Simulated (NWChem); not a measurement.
|  | SMILES | formula | geometry optimised at |
|---|---|---|---|
| A | [SH][Zn][Br] | ZnHSBr | PBE0/def2-SVP |
| B | [SH][Ca][Br] | CaHSBr | PBE0/def2-SVP |
| C | S[Te]Br | HTeSBr | PBE0/def2-SVP |
| D | S[Se]Br | HSeSBr | PBE0/def2-SVP |

### Question
Rank by lowest singlet excitation energy, lowest first, as NWChem gives it at PBE0/def2-SVPD, TDA; def2 core potentials past Kr. Flexible species stand in one conformer each, which need not be the lowest.

### Answer
C (2.49 eV), D (2.80 eV), B (3.50 eV), A (4.83 eV)
